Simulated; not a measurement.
`N[SiH](F)[O][SnH3]` + `CBO` → `CBO[SiH](N)F` + `[OH][SnH3]`  (ligand exchange at the Si–O bond)

Gas-phase electronic energies from the program, PBE0-D4/def2-TZVP geometries. CBS: MP2 limit from def2 TZ/QZ plus the TZ coupled-cluster correction, frozen cores. DFT in def2-TZVPP. Elements past krypton have def2 core potentials. For Sn outer-core shells are correlated without core-valence functions, which leaves a few kJ/mol of doubt a bond. One conformer a species, not always the lowest.

Task: Is it downhill or uphill in electronic energy at CCSD(T)/CBS, and by how much? (Estimate.)

Result: the program gave: Uphill: ΔE = +8.1 kcal/mol.

Task: What do these levels give: r2SCAN, PBE0, MP2/def2-TZVPP, CCSD/def2-TZVPP, SCS-MP2/def2-QZVPP, HF/CBS(def2)? (Best estimate.)

Result: the program gave: r2SCAN 7.8, PBE0 7.3, MP2/def2-TZVPP 8.3, CCSD/def2-TZVPP 8.0, SCS-MP2/def2-QZVPP 7.9, HF/CBS(def2) 6.5 kcal/mol.

Largest T1 diagnostic among the species: 0.014.

In def2-TZVPP, CCSD(T) changes the Hartree–Fock value by +1.6 kcal/mol (the triples alone add +0.2 kcal/mol) and MP2 changes it by +1.6 kcal/mol. The D4 term adds +0.9 kcal/mol with B3LYP and +0.5 kcal/mol with PBE0; it sums over pairs of atoms, weighted by their polarisabilities, and B3LYP, whose exchange is more repulsive, gets the larger term.

B3LYP here is the variant with VWN-RPA as its local correlation; programs differ in this.

Wall times of runs on species here (6 to 13 atoms): PBE0-D4/def2-TZVPP single point (4 runs), 0.8 to 6 s each on 2 to 4 threads, plus one NVIDIA H100 GPU for one of the runs; CCSD(T)/def2-QZVPP single point, 1.9 min on 4 threads. They ran on AMD EPYC 7R13 or Arm Neoverse V1 (where recorded). Some hosts and some GPUs were shared, and the program was a development build.
